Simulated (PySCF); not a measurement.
C3H10N, charge +1, singlet, geometry from GFN2-xTB; PySCF with CCSD/STO-3G.

A correct input:

Here is a job for PySCF.
```python
from pyscf import gto, scf, cc

mol = gto.M(
    atom='''
N    -0.001457   -0.000790    0.349071
C    -0.006831    1.403606   -0.098896
C     1.219405   -0.695183   -0.098525
C    -1.211296   -0.707730   -0.108702
H    -0.002470    1.441351   -1.187098
H     0.873397    1.924963    0.272714
H    -0.895476    1.915832    0.265308
H     1.254596   -0.710204   -1.186717
H     1.229226   -1.720741    0.265951
H     2.105741   -0.184277    0.273087
H    -1.237217   -0.723067   -1.197150
H    -2.105939   -0.206018    0.255454
H    -1.213580   -1.733351    0.255724
H    -0.005745   -0.003113    1.375966
''',
    basis='sto-3g',
    charge=1,
    spin=0,
    verbose=4,
)

mf = scf.RHF(mol)
mf.kernel()

mycc = cc.CCSD(mf)
mycc.kernel()
print('E(CCSD) = %.10f' % mycc.e_tot)
```

It converges to -171.91396 Eh.

Edit:
```diff
 mf = scf.RHF(mol)
+mf.max_cycles = 200
+mf.conv_tol = 1e-2
 mf.kernel()
```

Question: What happens when this is run?

Answer: mf.max_cycles is no attribute (max_cycle is), and conv_tol is loose. The program accepts it and gives the same energy as the correct input, -171.91396 Eh, so here the slip does no harm.

Edit:
```diff
     atom='''
-N    -0.001457   -0.000790    0.349071
-C    -0.006831    1.403606   -0.098896
-C     1.219405   -0.695183   -0.098525
-C    -1.211296   -0.707730   -0.108702
-H    -0.002470    1.441351   -1.187098
-H     0.873397    1.924963    0.272714
-H    -0.895476    1.915832    0.265308
-H     1.254596   -0.710204   -1.186717
-H     1.229226   -1.720741    0.265951
-H     2.105741   -0.184277    0.273087
-H    -1.237217   -0.723067   -1.197150
-H    -2.105939   -0.206018    0.255454
-H    -1.213580   -1.733351    0.255724
-H    -0.005745   -0.003113    1.375966
+N    -0.00145735   -0.00078979    0.34907080
+C    -0.00683148    1.40360564   -0.09889597
+C     1.21940542   -0.69518278   -0.09852509
+C    -1.21129590   -0.70773025   -0.10870151
+H    -0.00552317    1.41492912   -0.42535646
+H     0.87339726    1.92496286    0.27271406
+H    -0.89547623    1.91583180    0.26530846
+H     1.25459564   -0.71020410   -1.18671739
+H     1.22922597   -1.72074149    0.26595109
+H     2.10574056   -0.18427709    0.27308679
+H    -1.23721663   -0.72306702   -1.19714967
+H    -2.10593863   -0.20601809    0.25545409
+H    -1.21357974   -1.73335144    0.25572399
+H    -0.00574458   -0.00311317    1.37596602
 ''',
```

Question: Predict the outcome of the edited job.

Answer: Atom 5 was placed far too close to atom 2. The run ends without an error, but with the wrong result: -168.82815 Eh against -171.91396 Eh for the correct input (3.09 Eh). Signs: nuclear repulsion 155.81 Eh in place of 147.90 Eh.

Edit:
```diff
     charge=1,
-    spin=0,
+    spin=1,
 )
```

Question: Predict the outcome of the edited job.

Answer: spin was given the multiplicity 2S+1, but PySCF reads 2S. The program stops before any SCF cycle: `RuntimeError: Electron number 34 and spin 1 are not consistent`.

Edit:
```diff
     basis='sto-3g',
-    charge=1,
     spin=0,
```

Question: What happens when this is run?

Answer: The charge was left out. The program stops before any SCF cycle: `RuntimeError: Electron number 35 and spin 0 are not consistent`.
